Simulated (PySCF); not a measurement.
## Computed properties of Mg(Cl)(OMe) (CH₃ClMgO), SMILES C[O][Mg][Cl]

Mg(Cl)(OMe) (CH₃ClMgO), SMILES [Mg]([Cl])[O]C. Coordinates come from a B3LYP-D3(BJ)/def2-SVP optimisation. The values are those of a single conformer. All values are computed for the isolated molecule unless a solvent is named; none is compared with measurement here.

**Structure.** The optimised structure has C3v symmetry. All 15 harmonic modes at B3LYP-D3(BJ)/def2-SVP (PySCF) are real, so it is a minimum. With heavy atoms numbered as in [Mg:1]([Cl:2])[O:3][CH3:4], the shortest bond between them is O3–C4 at 1.383 Å and the longest Mg1–Cl2 at 2.198 Å.

**Vibrations.** The strongest infrared lines (harmonic, unscaled, degenerate partners summed) lie at 1277 cm⁻¹ (386 km/mol, O 60 %, C 35 %), 151 cm⁻¹ (156 km/mol, Mg 49 %, O 42 %), 2952 cm⁻¹ (155 km/mol, H 98 %). The softest mode is at 76 cm⁻¹ and the zero-point energy is 26.6 kcal/mol.

**Electronic structure.** B3LYP/def2-TZVPD (PySCF) places the frontier levels at -7.24 and -1.80 eV, a gap of 5.44 eV, and gives a dipole moment of 1.67 D and a mean polarisability of 54.6 bohr³.

**Excitations.** TDA-CAM-B3LYP/def2-SVPD (PySCF) has S1 at 4.98 eV (249 nm, f = 0.032, weak); the most intense of the 10 singlets computed lie at 6.14 eV (a degenerate pair) and 7.12 eV, with f = 0.12 each. Strengths of degenerate partners are summed. T1 (TDA) is at 4.73 eV, 0.25 eV under S1. No vertical singlet excitation falls in the visible range (under 3.1 eV).

**NMR.** GIAO shifts at HF/pcSseg-2 (PySCF) (non-relativistic, atoms alike by connectivity averaged): ¹³C at 53.5 ppm against TMS; ¹H at 3.8 ppm against TMS.
